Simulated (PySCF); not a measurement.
Calculation: PySCF 2.14.0 with TPSSh-D3(BJ)/def2-TZVP // TPSS-D3(BJ)/def2-SVP. Isolated molecules, 0 K electronic values unless said otherwise. One relaxed conformer stands for a flexible species; it need not be the lowest. 

Reference species: [Zn(NH2)(Cl)] (neutral, multiplicity 1).

```json
{
 "charge on the central atom (Mulliken)": "0.51 e",
 "charge on the central atom (meta-Löwdin)": "1.17 e",
 "mean_distance_from_the_central_atom_to_its_bonded_neighbours": "1.971 Å",
 "coordination_number": "2"
}
```

After one change: the charge on the central atom (Mulliken) decreases by 0.03 e; the charge on the central atom (meta-Löwdin) increases by 0.02 e; the mean distance from the central atom to its bonded neighbours decreases by 0.166 Å; the coordination number hardly moves.

Question: Name the change that produced these shifts. The new species is one of these.
A) [Zn(NH2)(SH)]
B) [Zn(NH2)2]
C) [Zn(NH2)(Br)]
D) [Zn(NH2)(OCH3)]

Answer: D, [Zn(NH2)(OCH3)]
